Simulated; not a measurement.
Task: Charge is removed step by step from the 6p3/2 level of neutral curium, starting from [Hg] 5f7 6p(1/2: 2, 3/2: 4) 6d1 7s2. Method: Dirac Kohn-Sham, PBE, spin-unpolarised, spherical densities, point nucleus; open shells fill j = l - 1/2 first; computed with a radial shooting solver on a logarithmic mesh with Libxc functionals. At the starting occupation the eigenvalue is -22.839 eV. Estimate the energy to remove one whole electron from this level, the eigenvalue at the end, and how far E(n) bends from a straight line.

Result: Delta-SCF 27.420 eV; final eigenvalue -32.280 eV; the deviation from the straight line is -1.184 eV at 0.5 electron removed, the largest on the grid computed. Slater's transition state (half an electron removed) gives 27.351 eV. Integrating minus the eigenvalue over the occupation (Janak's theorem) gives 27.420 eV. The mean slope of the eigenvalue, de/dn, is 9.44 eV per electron.

Time and hardware: 9 timed runs behind this took 0.32 to 0.34 s of wall time each (median 0.33 s), on one thread (processor not recorded).
